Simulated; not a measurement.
Results of a calculation; reference values are marked as such.
Question: Excited configurations of Db III: one electron is placed in a higher orbital outside [Rn] 5f14 6d2. The ground configuration is [Rn] 5f14 6d2 7s1. Code: a radial shooting solver on a logarithmic mesh with Libxc functionals. Model: scalar-relativistic Kohn-Sham, SCAN, spin-polarised, spherical densities, finite nucleus; open shells are filled with parallel spins first (spin-orbit coupling, left out, can overturn this in heavy ions); meta-GGA in the generalised Kohn-Sham scheme; Fermi nuclear charge, rms radius 5.96 fm (estimated from 0.836 A^(1/3) + 0.57 fm). Excitation = E - E(ground); binding = E(ion) - E, where the ion is the core of charge +3; n* = 3/sqrt(2 binding) in atomic units, and the quantum defect is n - n*.

| outer orbital | excitation (eV) | binding (eV) | n* | quantum defect | eigenvalue (eV) | <r> (bohr) |
|---|---|---|---|---|---|---|
| 6f | 17.481 | 8.172 | 3.871 | 2.129 | -6.403 | 5.370 |
| 7p | 8.983 | 16.670 | 2.710 | 4.290 | -14.144 | 3.596 |
| 7f | 20.286 | 5.367 | 4.777 | 2.223 | -4.437 | 9.579 |

Estimate the row for 7d.

Answer: excitation (eV) 15.724; binding (eV) 9.929; n* 3.512; quantum defect 3.488; eigenvalue (eV) -8.237; <r> (bohr) 5.428. The Delta-SCF ionisation energy is 25.653 eV (NIST Atomic Spectra Database: 23 eV, theoretical). Self-interaction in the functional shifts the binding energies and quantum defects, so they are the method's values and not measured ones. Open shells are spherical and high-spin; term and fine-structure splittings are not resolved. Spin-orbit splitting is averaged out at the scalar-relativistic level.

Time and hardware: 6 timed runs behind this took 0.31 to 0.35 s of wall time each (median 0.34 s), on one thread (processor not recorded).
